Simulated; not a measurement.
Consider the formal exchange of groups at a Y–N bond: `[NH2][Y]([F])[F]` + CH₄ → `[CH3][Y]([F])[F]` + NH₃.

Calculated with an electronic-structure code (gas phase, PBE0-D4/def2-TZVP geometries, no zero-point term in ΔE). CBS: MP2 limit from def2 TZ/QZ plus the TZ coupled-cluster correction, frozen cores. This one scheme is used for every species. DFT in def2-TZVPP. B3LYP here is the variant with VWN-RPA as its local correlation; programs differ in this. HSE06 is defined as in plane-wave codes. Elements past krypton have def2 core potentials. For Y outer-core shells are correlated without core-valence functions, which leaves a few kJ/mol of doubt a bond. One conformer a species, not always the lowest.

`[NH2][Y]([F])[F]`:

Z-matrix (Å, degrees):
```
Y
F 1 2.006
F 1 2.006 2 124.0
N 1 2.133 2 118.0 3 179.9
H 1 2.859 2 101.5 3 179.9
H 1 2.859 2 134.5 3 179.8
```

CH₄:

Z-matrix (Å, degrees):
```
C
H 1 1.090
H 1 1.090 2 109.5
H 1 1.090 2 109.5 3 -120.0
H 1 1.090 2 109.5 3 120.0
```

`[CH3][Y]([F])[F]`:

Z-matrix (Å, degrees):
```
C
Y 1 2.350
H 1 1.097 2 112.5
H 1 1.097 2 113.0 3 121.2
H 1 1.101 2 112.3 3 -119.1
F 2 1.993 1 115.1 3 -128.8
F 2 1.993 1 115.0 3 18.5
```

NH₃:

Z-matrix (Å, degrees):
```
N
H 1 1.013
H 1 1.013 2 107.1
H 1 1.013 2 107.1 3 -114.5
```

| level | ΔE (kJ/mol) | difference from CCSD(T)/CBS |
| --- | --- | --- |
| LDA (SPW92) | 126.7 | -2.1 |
| PBE-D4 | 127.6 | -1.2 |
| revPBE-D4 | 128.5 | -0.3 |
| BLYP-D4 | 134.4 | 5.6 |
| r2SCAN-D4 | 131.4 | 2.6 |
| B97M-V | 129.9 | 1.1 |
| B3LYP-D4 | 134.0 | 5.2 |
| r2SCANh-D4 | 130.9 | 2.1 |
| r2SCAN0-D4 | 130.2 | 1.4 |
| HSE06-D4 | 127.2 | -1.6 |
| CAM-B3LYP-D4 | 135.0 | 6.2 |
| ωB97X-V | 130.8 | 2.0 |
| B2PLYP | 134.8 | 6.0 |
| PBE-QIDH | 130.0 | 1.2 |
| PBE | 127.5 | -1.3 |
| revPBE | 127.4 | -1.4 |
| BLYP | 134.0 | 5.2 |
| r2SCAN | 131.4 | 2.6 |
| PBE0 | 127.5 | -1.3 |
| r2SCANh | 130.9 | 2.1 |
| r2SCAN0 | 130.2 | 1.4 |
| HSE06 | 127.2 | -1.6 |
| CAM-B3LYP | 135.0 | 6.2 |
| LC-ωPBE | 129.7 | 0.9 |
| RPA@PBE/def2-TZVPP | 128.8 | 0.0 |
| HF/def2-SVP | 144.0 | 15.2 |
| MP2/def2-SVP | 151.6 | 22.8 |
| CCSD/def2-SVP | 148.2 | 19.4 |
| CCSD(T)/def2-SVP | 148.9 | 20.1 |
| HF/def2-TZVPP | 135.0 | 6.2 |
| MP2/def2-TZVPP | 133.7 | 4.9 |
| SCS-MP2/def2-TZVPP | 135.0 | 6.2 |
| CCSD/def2-TZVPP | 130.1 | 1.3 |
| CCSD(T)/def2-TZVPP | 129.8 | 1.0 |
| HF/def2-QZVPP | 135.0 | 6.2 |
| MP2/def2-QZVPP | 133.2 | 4.4 |
| SCS-MP2/def2-QZVPP | 134.5 | 5.7 |
| HF/CBS(def2) | 135.0 | 6.2 |
| MP2/CBS(def2) | 132.8 | 4.0 |
| CCSD/CBS(def2) | 129.2 | 0.4 |
| CCSD(T)/CBS | 128.8 | 0 |

Largest T1 diagnostic among the species: 0.015.

Leaving LDA and LC-ωPBE aside and taking each functional with its dispersion term where it has one, the values spread over 7.8 kJ/mol, from HSE06-D4 to CAM-B3LYP-D4. At CCSD(T), def2-SVP lies +20.1 kJ/mol from the extrapolated value and def2-TZVPP +1.0 kJ/mol.

CCSD(T)/CBS has its own doubt, a few kJ/mol and more with outer-core shells, so smaller differences from it don't rank the levels.

Wall times of runs on species here (4 to 7 atoms): BLYP-D4/def2-TZVPP single point (4 runs), 0.25 to 1.4 s each on 2 to 4 threads; CAM-B3LYP-D4/def2-TZVPP single point (4 runs), 0.35 to 1.8 s each on 2 to 4 threads; r2SCAN0-D4/def2-TZVPP single point (4 runs), 0.5 to 2.6 s each on 2 to 4 threads; r2SCAN-D4/def2-TZVPP single point (4 runs), 0.6 to 2.7 s each on 2 to 4 threads; MP2/def2-QZVPP single point (2 runs), 5.5 to 7 s each on 4 threads; PBE0-D4/def2-TZVP vibrational analysis (4 runs), 1.7 to 36 s each on 2 to 4 threads. They ran on AMD EPYC 7R13 or Arm Neoverse V1 (where recorded). Some hosts were shared, so the times are rough. The program was a development build.
